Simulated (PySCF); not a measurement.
# Ionisation of 1,2-difluorobenzene

System: 1,2-difluorobenzene, `Fc1ccccc1F` (C6H4F2). Numbering: `[F:1][c:2]1[cH:3][cH:4][cH:5][cH:6][c:7]1[F:8]` These are map numbers, not IUPAC locants.

Level of theory: ωB97X-D3(BJ)/ma-def2-TZVP single points in PySCF, grid level 2; every species was optimised with PBE0-D3(BJ)/def2-SVP. ωB97X-D3(BJ) is ωB97X-V with D3(BJ) in place of VV10. Zero-point and thermal terms (298.15 K, 1 bar) come from unscaled PBE0-D3(BJ)/def2-SVP harmonic frequencies, with soft modes damped to free rotors in the entropy.

Frontier levels of the parent: HOMO -9.51 eV, LUMO 1.09 eV.

Oxidation to the radical cation:
| Quantity | Value |
| --- | --- |
| Vertical ionisation energy (electronic) | 9.36 eV |
| Adiabatic ionisation energy (with zero-point energy) | 9.14 eV |
| Adiabatic, electronic part | 9.16 eV |
| Vertical gap at the product's structure | 8.85 eV |
| Inner reorganisation energy (four-point) | 518 meV |
| Relaxation of product / of parent | 204 / 313 meV |
| ⟨S²⟩ of the product | 0.773 |
| Largest spin populations | C2 0.28, C7 0.28, C5 0.25, C4 0.25 |
| Largest changes of atomic charge | C2 0.14, C7 0.14, C5 0.13, C4 0.13 |
| Distances that move most (Å) | C2–C7 1.396 → 1.457; C4–C5 1.394 → 1.441; F1–C2 1.327 → 1.284; C7–F8 1.328 → 1.285 |
| Potential in DMF | 6.85 V absolute, 2.31 V against Fc+/Fc computed at 4.54 V (solvation -14 → -231 kJ/mol) |

Solvents are IEF-PCM continua (electrostatics only, gas-phase structures); absolute potentials refer to an electron at rest in vacuum. Fc+/Fc in DMF, 4.54 V, is ωB97X-D3(BJ)/ma-def2-TZVP on PBE0-D3(BJ)/def2-SVP structures with GFN2-xTB thermal terms. Benchmark calculations put it near 5.0 V in acetonitrile and DMSO, so it is about 0.5 V low, and the value against it can read up to that much too high.

Measured values (NIST Chemistry WebBook, evaluated or the median of agreeing entries): vertical ionisation energy 9.45 eV (computed 9.36, difference -0.09); adiabatic ionisation energy 9.29 eV (computed 9.14, difference -0.15).

Run with `OMP_NUM_THREADS=1 python redox_run.py task.json out` on 1 thread of Arm Neoverse V2, a shared host. Structures, frequencies and single points: 24 min of wall time.
